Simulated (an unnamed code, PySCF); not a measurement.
Species: selenium dioxide, SeO2, net charge 0, singlet state. SMILES: [Se](=O)=O
Structure (B3LYP-D3(BJ)/def2-TZVP (unnamed code) minimum search):
```
Se
O 1 1.6119
O 1 1.6119 2 113.77
```

Wanted: atomisation energy, in kcal/mol. Terms: no spin-orbit coupling; open shells spin-unrestricted; no dispersion term unless named; non-relativistic; atomisation electronic, to ground-state atoms. First-principles rows: single points at B3LYP-D3(BJ) geometries (unnamed code).

| species | coefficient | E at BP86/def2-SVP (PySCF), Eh | E at PBE0/def2-TZVPD (unnamed code), Eh |
|---|---|---|---|
| O=[Se]=O | -1 | -2551.80206 | -2551.56133 |
| O atom | +2 | -74.99134 | -75.01925 |
| Se atom | +1 | -2401.46323 | -2401.20542 |

 1 Eh = 627.5095 kcal/mol.

Work the quantity out at each level.


- BP86/def2-SVP: the sum of coefficient times E is 0.35615 Eh, or 223.49 kcal/mol. Result: 223.5 kcal/mol.
- PBE0/def2-TZVPD: the sum of coefficient times E is 0.31741 Eh, or 199.18 kcal/mol. Result: 199.2 kcal/mol.
